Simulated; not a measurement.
Coulomb parameter of the 5f shell of the fermium ion Fm+ in the model configuration [Rn] 5f10.5 6d1.5 7s1, as a second difference U = [E(n + 0.25) + E(n - 0.25) - 2 E(n)] / (0.25)^2 with all orbitals relaxed. "Bare": the charge of the atom changes with n. "Screened": the 6d shell takes up the change at fixed total charge, which measures U(5f,5f) + U(6d,6d) - 2 U(5f,6d). All-electron calculation, Dirac Kohn-Sham, BLYP, spin-unpolarised, spherical densities, finite nucleus; open shells are shared between the two j in proportion to 2j + 1; Fermi nuclear charge, rms radius 5.89 fm (estimated from 0.836 A^(1/3) + 0.57 fm). Program: a radial shooting solver on a logarithmic mesh with Libxc functionals. Estimate both.

Answer. U(bare) = 13.223 eV, U(screened by 6d) = 3.393 eV, against the Slater integral F0(5f,5f) = 23.063 eV with frozen orbitals.

Time and hardware: 5 timed runs behind this took 0.16 to 0.19 s of wall time each (median 0.18 s), on one thread (processor not recorded).
